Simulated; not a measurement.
Reactions of `C=CCC(F)Cl`.

Isolated molecules relaxed with PBE0-D4/def2-TZVP; ΔE leaves out vibrations. CCSD(T)/CBS is the MP2 limit (def2-TZVPP, def2-QZVPP) plus CCSD(T) − MP2 in def2-TZVPP, frozen cores. This one scheme is used for every species. Functionals use def2-TZVPP. def2 core potentials past Kr. For Te outer-core shells are correlated without core-valence functions, which leaves a few kJ/mol of doubt a bond. One conformer a species, not always the lowest.

```json
{"reaction": "`C=CCC(F)Cl` + `[SiH3]CS` → `C=CSC[SiH3]` + `CC(F)Cl`", "CCSD(T)/CBS(def2) (eV)": "?"}
{"reaction": "`C=CCC(F)Cl` + H–F → `FCC(F)Cl` + `C=C`", "CCSD(T)/CBS(def2) (eV)": "0.69"}
{"reaction": "`C=CCC(F)Cl` + H₂Te → `FC(Cl)[TeH]` + `C=CC`", "CCSD(T)/CBS(def2) (eV)": "0.32"}
{"reaction": "`C=CCC(F)Cl` + `C=CN[SiH3]` → `C=CCN([SiH3])C=C` + `FCCl`", "CCSD(T)/CBS(def2) (eV)": "0.44"}
{"reaction": "`C=CCC(F)Cl` + `BO` → `BOC(F)Cl` + `C=CC`", "CCSD(T)/CBS(def2) (eV)": "0.35"}
{"reaction": "`C=CCC(F)Cl` + `S[Si](Cl)(Cl)Cl` → `C=CS[Si](Cl)(Cl)Cl` + `CC(F)Cl`", "CCSD(T)/CBS(def2) (eV)": "?"}
```

Task: Fill in the missing values. (Estimate.)

Result: The calculation gave: `C=CCC(F)Cl` + `[SiH3]CS` → `C=CSC[SiH3]` + `CC(F)Cl`: -0.03 eV; `C=CCC(F)Cl` + `S[Si](Cl)(Cl)Cl` → `C=CS[Si](Cl)(Cl)Cl` + `CC(F)Cl`: +0.09 eV.

Largest T1 diagnostic: 0.014, for `BO`.

Wall times of runs on species here: PBE0-D4/def2-TZVP vibrational analysis (14 runs), 1.2 s to 4 min each. They ran on 2 to 4 threads of various AMD EPYC and Arm Neoverse processors (where recorded), plus one NVIDIA H100 GPU for one of the runs. Some shared hosts and GPUs; development build.
